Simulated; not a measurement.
Values are calculated unless marked as measured or tabulated.
Task: Ionisation of the astatine ion At3+, [Hg] 6p2, to At4+, [Hg] 6p1, under several functionals. Dirac Kohn-Sham, spin-unpolarised, spherical densities, point nucleus; open shells fill j = l - 1/2 first; a radial shooting solver on a logarithmic mesh with Libxc functionals. The NIST Atomic Spectra Database gives 39.650 eV (semi-empirical). Rank these functionals by the error of their Delta-SCF ionisation energy: PW91; HCTH/407; LDA (Slater exchange, Perdew-Zunger correlation); Wu-Cohen GGA; LDA (Slater exchange, VWN5 correlation); revPBE.

Result: From best to worst: revPBE 39.785 eV (+0.135); PW91 40.009 eV (+0.359); Wu-Cohen GGA 40.019 eV (+0.369); HCTH/407 40.112 eV (+0.462); LDA (Slater exchange, Perdew-Zunger correlation) 40.337 eV (+0.687); LDA (Slater exchange, VWN5 correlation) 40.339 eV (+0.689). Spin polarisation and multiplet splitting are left out, so open shells lie too high by an amount that depends on their filling.

Beside tabulated values, note that spin-unpolarised runs miss the spin-polarisation part of the exchange energy of open shells.

Timing: 12 timed runs behind this needed 0.17 to 0.18 s of wall time each (median 0.17 s), on one thread (processor not recorded).
